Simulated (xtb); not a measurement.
C₅H₇, doublet, at a GFN2-xTB geometry.

Input for xtb:
```
$ xtb mol.xyz --gfn 2 --uhf 1 --gbsa acetonitrile --json

# file mol.xyz
12

C     -0.00592064     0.06255727     0.04919876
C      0.05276925     0.74146840     1.29776337
C     -0.04143606    -0.73565075     1.32173897
C      0.71684363     0.01914460    -1.25871358
C     -0.78709602     0.06699964    -1.21998696
H      0.71989492     1.44391333     1.74538562
H     -0.98300469    -1.19090749     1.60534724
H      0.81949464    -1.32985821     1.61492175
H      1.19255360    -0.91053662    -1.53692256
H      1.25302117     0.90112219    -1.57731201
H     -1.33584518    -0.82610055    -1.48128458
H     -1.27707539     0.98525249    -1.51013864
```

Question: What does this run give for the partial charges in atom order, dipole moment?

Answer: 
| Property | Value |
|---|---|
| partial charges in atom order | C1 0.03, C2 -0.09, C3 -0.07, C4 -0.07, C5 -0.07, H6 0.03, H7 0.04, H8 0.02, H9 0.04, H10 0.04, H11 0.04, H12 0.04 |
| dipole moment | 0.89 D |
